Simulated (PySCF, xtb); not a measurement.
In(H)(F)2(AsH3) (AsF2H4In), SMILES [AsH3].[F][InH][F] (of its parts, which are bonded in the computed structure), neutral, multiplicity 1.

Harmonic wavenumbers (cm⁻¹) from GFN2-xTB in xtb at its own minimum, in rising order: 47, 85, 97, 113, 122, 169, 218, 311, 332, 347, 385, 916, 976, 998, 1703, 1856, 1965, 2032.

What does B3LYP-D3(BJ)/def2-SVP run with PySCF give at its own minimum? (The exact figures need the calculation; the answer reports its results.)

47, 86, 112, 118, 150, 270, 307, 417, 421, 575, 599, 910, 1010, 1012, 1848, 2233, 2271, 2291. Paired by order, the mean absolute difference is 112 cm⁻¹ and the zero-point energies are 18.1 and 21.0 kcal/mol.
